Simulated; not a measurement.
C4H3F7, SMILES `FC(F)C(F)C(F)(F)C(F)F`. The species carries charge 0 and has multiplicity 1.

Z-matrix (Å, degrees):
```
C
F 1 1.357
C 1 1.520 2 109.5
F 1 1.345 2 107.9 3 -118.2
H 1 1.093 2 109.1 3 123.6
F 3 1.366 1 106.9 2 178.1
C 3 1.530 1 114.0 2 59.1
H 3 1.094 1 109.5 2 -63.6
F 7 1.355 3 109.7 1 50.3
F 7 1.343 3 107.9 1 167.7
C 7 1.537 3 115.2 1 -71.0
F 11 1.350 7 108.8 3 -51.5
F 11 1.342 7 108.5 3 -169.5
H 11 1.091 7 112.1 3 69.7
```

(1) List the harmonic frequencies (cm⁻¹, unscaled) at PBE0-D4/def2-TZVP. (An estimate is asked.)

(2) Is this a minimum?

(3) Give the ideal-gas thermochemistry at 298.15 K and 1 bar (rigid rotor, harmonic oscillator; point group C1, symmetry number 1).

## Answers

(1) The program gave: 45, 57, 95, 144, 173, 245, 252, 294, 319, 341, 407, 471, 513, 577, 582, 614, 802, 886, 1062, 1121, 1129, 1141, 1156, 1176, 1188, 1231, 1280, 1314, 1357, 1382, 1392, 1429, 1444, 3101, 3114, 3136.

(2) Yes, all 36 modes are real.

(3) Zero-point energy 209.2 kJ/mol; H(298) − E = 238.7 kJ/mol; entropy 427.4 J/(mol·K), of which translation 173.9, rotation 126.6, vibration 126.9; G(298) − E = 111.2 kJ/mol. Modes under 100 cm⁻¹ are hindered rotations or soft bends, so the harmonic entropy is rough.

Wall-clock times of runs on this molecule (14 atoms): PBE0-D4/def2-TZVP relaxation, 17 s; PBE0-D4/def2-TZVP vibrational analysis, 3.5 min. They ran on one NVIDIA H100 GPU, with 4 threads of AMD EPYC 7R13. The hosts and some GPUs were shared with other jobs. The program was a development build.
